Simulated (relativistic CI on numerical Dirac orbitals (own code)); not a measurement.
Method of calculation: Dirac-Coulomb-Breit CI, separate exchange-only KLI orbitals for each configuration, QED by a radiative potential, unscaled Slater integrals (own radial code, finite nucleus).

The strongest absorption lines from the ground level of an ion, among the configurations computed and to levels below about 24900 eV (vacuum wavelength in nm, gf): 0.05021 (0.078), 0.05122 (0.062), 0.05553 (4.8e-06), 0.06412 (0.25), 0.06751 (3.2e-05), 0.06825 (0.27), 0.28910 (0.39), 4.1721 (0.0076).

Which ion is it?
A. Ir73+
B. Pa87+
C. Pa85+
D. Cf94+

B. Pa87+ has 4 electrons and the ground level 2s² ¹S0; the strongest line goes to 2s2p ¹P°1. The pattern of lines fixes the number of electrons, and along that sequence the line energies rise steadily with the charge (about as its square where n changes within one kind of shell, about linearly where n is kept but much faster in heavy ions where fine structure, which grows about as Z⁴, sets the gap, and irregularly where shells cross), which fixes Z. Configurations outside the model, such as inner-shell arrays, can give stronger lines. At this charge energies of transitions that change n are usually good to better than 1 %, and those within a shell (Δn = 0) to a few per cent.

LS names give the leading component of a level, which can be under half, so a name can repeat, a term be missing and a line seem to break the LS rules.

Timing: the calculation behind this took 0.88 s (wall time) on one thread (processor not recorded).
